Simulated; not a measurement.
Reactions of C₂H₃BF₂O (`C=C(F)B(O)F`).

Program: an electronic-structure code. Geometries: PBE0-D4/def2-TZVP. ΔE: electronic, gas phase. CCSD(T)/CBS is the MP2 limit (def2-TZVPP, def2-QZVPP) plus CCSD(T) − MP2 in def2-TZVPP, frozen cores. This one scheme is used for every species. DFT in def2-TZVPP. Elements past krypton have def2 core potentials. For Br, I, In outer-core shells are correlated without core-valence functions, which leaves a few kJ/mol of doubt a bond. Scalar relativity is left out up to krypton. Each species was taken in one conformer, which may not be the lowest.

```csv
reaction,B2PLYP (kJ/mol),PBE-D4 (kJ/mol),ωB97M-V (kJ/mol),CCSD(T)/CBS(def2) (kJ/mol)
`C=C(F)B(O)F` + `C[SiH2]O` → `O[SiH2]B(O)F` + `C=C(C)F`,64,56,67,64
`C=C(F)B(O)F` + HI → `C=C(F)I` + `OBF`,66,62,71,64
`C=C(F)B(O)F` + HBr → `OB(F)Br` + `C=CF`,-55,-54,-54,-56
`C=C(F)B(O)F` + `[F][AlH2]` → `O[B](F)[AlH][F]` + `C=CF`,46,36,48,44
`C=C(F)B(O)F` + `[Cl][InH2]` → `O[B](F)[InH2]` + `C=C(F)Cl`,231,209,227,231
`C=C(F)B(O)F` + `C=N` → `C=NB(O)F` + `C=CF`,-45,-42,-42,-41
`C=C(F)B(O)F` + `ClC[SiH2]Br` → `OB(F)[SiH2]Br` + `C=C(F)CCl`,48,36,50,48
`C=C(F)B(O)F` + `CSS` → `CSB(O)F` + `C=C(F)S`,-26,-26,-26,-26
`C=C(F)B(O)F` + CH₃OH → `COB(O)F` + `C=CF`,-115,-104,-113,-113
`C=C(F)B(O)F` + NH₃ → `NB(O)F` + `C=CF`,-81,-73,-79,-78
```

Largest T1 diagnostic: 0.014, for `O[B](F)[InH2]`.

Wall-clock times of runs on species here (2 to 9 atoms): PBE-D4/def2-TZVPP single point (27 runs), 0.4 to 12 s each; PBE0-D4/def2-TZVP vibrational analysis (25 runs), 3 s to 6.2 min each. They ran on 2 to 4 threads of various AMD EPYC, Arm Neoverse and Intel Xeon processors (where recorded). Some hosts were shared, and the program was a development build.
